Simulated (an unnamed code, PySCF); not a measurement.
CH8InNO2 (SMILES N.[CH3][In]([OH])[OH]), singlet, at a GFN2-xTB geometry (such geometries of metal compounds can be far from the true shape) (all electrons, no relativity). Base run: CASSCF(2,4)/STO-3G run with PySCF.

Input for PySCF:
```python
from pyscf import gto, scf, mcscf
import numpy

mol = gto.M(
    atom='''
In    0.057219    0.103268    0.177586
C     2.192337    0.620159    0.287757
H     2.745619   -0.299567    0.425034
H     2.372005    1.283203    1.127959
H     2.491101    1.104533   -0.635031
O    -0.743796   -1.394561    1.177273
H    -1.612090   -1.149206    1.491833
O    -1.399634    1.347149   -0.345378
H    -1.206655    2.273808   -0.232378
N    -0.309113   -1.106308   -1.853105
H    -1.220413   -0.700047   -2.043958
H    -0.454751   -2.060254   -1.538505
H     0.238671   -1.110097   -2.706653
''',
    basis='sto-3g',
    charge=0,
    spin=0,
    verbose=4,
)

mf = scf.RHF(mol)
mf.kernel()
mc = mcscf.CASSCF(mf, 4, 2)
mc.fix_spin_(ss=0.0)
mc.kernel()
occ = numpy.linalg.eigvalsh(mc.fcisolver.make_rdm1(mc.ci, mc.ncas, mc.nelecas))[::-1]
ss = mc.fcisolver.spin_square(mc.ci, mc.ncas, mc.nelecas)[0]
print('natural occupations', occ.round(4), ' <S^2>', round(ss, 4))
```

Programs used: unnamed code, PySCF; a row that names a program was run with it.

Variants of this job, named by their change:

```
change                                  ΔE vs base (kcal/mol)                      natural occupations  <S^2> of the state
--------------------------------------  ---------------------  ---------------------------------------  ------------------
base                                                    0.000                      1.97 0.03 0.00 0.00                0.00
active space = 4 electrons, 5 orbitals                    ___                                      ___                0.00
correction = SC-NEVPT2                                 -119.4                      1.97 0.03 0.00 0.00                0.00
conv_tol = 1e-5                                         0.013                      1.97 0.03 0.00 0.00                0.00
active space = 2 electrons, 2 orbitals                  0.282                                1.97 0.03                0.00
active space = 6 electrons, 7 orbitals                 -26.41       1.98 1.97 1.97 0.03 0.03 0.02 0.00                0.00
state_average = 2 states                                  ___                                        -                   -
active space = 6 electrons, 8 orbitals                 -26.68  1.98 1.97 1.97 0.03 0.03 0.02 0.00 0.00                0.00
orbitals = fixed (CASCI)                                 6.57                      1.99 0.01 0.00 0.00                0.00
code = unnamed                                           -3.99                                        -                   -
active space = 8 electrons, 9 orbitals                    ___                                      ___                0.00
```

Some entries are withheld; supply them.


- active space = 4 electrons, 5 orbitals, ΔE vs base (kcal/mol): -8.19
- active space = 4 electrons, 5 orbitals, natural occupations: 1.98 1.97 0.03 0.02 0.00
- state_average = 2 states, ΔE vs base (kcal/mol): 16.80
- active space = 8 electrons, 9 orbitals, ΔE vs base (kcal/mol): -44.47
- active space = 8 electrons, 9 orbitals, natural occupations: 1.98 1.97 1.97 1.97 0.04 0.03 0.03 0.02 0.00

Active orbitals are taken around the Fermi level unless the row says otherwise; CASSCF can end in different local minima, and two programs can end on different orbitals. State-averaged rows give the lowest state.
